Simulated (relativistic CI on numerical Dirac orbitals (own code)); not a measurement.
Level scheme of Fr⁸³⁺

These numbers are calculated, not measured: Dirac-Coulomb-Breit CI, KLI orbitals optimised for each configuration, model QED, unscaled Slater integrals (own radial code, finite nucleus).

CI space (outside the closed core 1s2): 2s², 2s2p, 2p², 2p3s, 2p3p, 2s3s, 2s3p, 2s3d, 2s4s, 2s4p, 2s4d, 2s4f, 3s², 3s3p, 3p². Levels of other configurations are missing.

```csv
No.,Configuration,Term,J,E (10³ cm⁻¹),%,Landé g,jj configuration (%)
1,2s²,¹S,0,0,99,,closed (99)
2,2s2p,³P°,0,1895,100,,2s 2p1/2 (100)
3,2s2p,³P°,1,2210,69,1.270,2s 2p1/2 (100)
4,2p²,³P,0,5218,67,,2p1/2^2 (99)
5,2s2p,³P°,2,27281,100,1.443,2s 2p3/2 (100)
6,2s2p,¹P°,1,28193,69,1.110,2s 2p3/2 (100)
7,2p²,³P,1,30152,100,1.454,2p1/2 2p3/2 (100)
8,2p²,¹D,2,30292,66,1.113,2p1/2 2p3/2 (100)
9,2p²,³P,2,55687,66,1.278,2p3/2^2 (100)
10,2p²,¹S,0,56374,68,,2p3/2^2 (100)
11,2s3s,³S,1,130224,100,1.948,2s 3s (100)
12,2s3s,¹S,0,130596,99,,2s 3s (99)
13,2s3p,³P°,1,131074,66,1.281,2s 3p1/2 (99)
14,2s3p,³P°,0,131086,100,,2s 3p1/2 (100)
15,2p3s,³P°,0,132524,100,,2p1/2 3s (100)
16,2p3s,³P°,1,132548,66,1.283,2p1/2 3s (99)
17,2p3p,³D,1,133028,74,0.613,2p1/2 3p1/2 (100)
18,2p3p,³P,0,133622,67,,2p1/2 3p1/2 (99)
19,2s3p,³P°,2,138606,100,1.465,2s 3p3/2 (100)
20,2s3p,¹P°,1,138678,67,1.155,2s 3p3/2 (100)
21,2s3d,³D,1,138923,100,0.490,2s 3d3/2 (100)
22,2s3d,³D,2,138967,65,1.073,2s 3d3/2 (100)
23,2p3p,³D,2,140747,42,1.113,2p1/2 3p3/2 (82)
24,2p3p,³P,1,140804,49,1.488,2p1/2 3p3/2 (100)
25,2s3d,³D,3,140839,100,1.303,2s 3d5/2 (100)
26,2s3d,¹D,2,141060,52,1.063,2s 3d5/2 (82)
27,2p3s,³P°,2,158190,100,1.454,2p3/2 3s (100)
28,2p3s,¹P°,1,158290,67,1.108,2p3/2 3s (100)
29,2p3p,³P,1,158933,51,1.438,2p3/2 3p1/2 (100)
30,2p3p,³D,2,158938,49,1.122,2p3/2 3p1/2 (100)
```

Energies count from the lowest computed level; ° marks odd parity. Filled j subshells are mostly left out of the jj labels.

The mean weight of the leading LS term, summed over parents, in these 30 levels is 77 %, and that of the leading jj configuration (from the same eigenvectors) 99 %, so jj coupling describes them better and the LS labels are nominal.

At this charge energies of transitions that change n are usually good to better than 1 %, and those within a shell (Δn = 0) to a few per cent.

LS names give the leading component of a level, which can be under half, so a name can repeat, a term be missing and a line seem to break the LS rules.

The calculation behind this took 0.6 s of wall time on one thread (processor not recorded).
